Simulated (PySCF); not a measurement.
Dipole response of Po³⁺ (polonium, charge +3)

[Xe] 4f14 5d10 6s2 6p1, 2P determinant. All numbers are calculated (PySCF 2.14, the spin-free X2C one-electron Hamiltonian (Gaussian nucleus), in aug-cc-pwCVTZ-DK3 (11s10p8d5f1g, 125 functions)). Coupled (time-dependent) response in atomic units; α is the mean over directions.

```
method  mean α (bohr³)         α xx, yy, zz  C₆ (like pair)  S(−4)
   PBE           10.90  10.53, 11.64, 10.53           71.10  26.58
```

S(−4) is the Cauchy moment in α(ω) = α(0) + S(−4) ω² + …

Spin-orbit coupling is absent.

α(iu) at PBE:

| u (hartree) | α(iu) (bohr³) |
| --- | --- |
| 0 | 10.90 |
| 0.0500 | 10.83 |
| 0.100 | 10.64 |
| 0.200 | 9.957 |
| 0.300 | 9.037 |
| 0.500 | 7.161 |
| 0.750 | 5.386 |
| 1.00 | 4.219 |
| 1.50 | 2.868 |
| 2.00 | 2.117 |
| 3.00 | 1.303 |
| 5.00 | 0.6302 |

A single London oscillator, α(iu) = α/(1 + u²/ω²), gives C₆ = (3/4) ω α². Matching the computed C₆ needs ω = 4 × 71.10 / (3 × 10.90²) = 0.798 hartree.

For an ion, C₆ is the dispersion term alone; charge-induced terms of lower order in 1/R come first.

The components differ because the open shell of this determinant is not spherical; for a pure term their mean is the scalar polarisability.

Spin-orbit coupling, absent here, splits the open shell strongly.
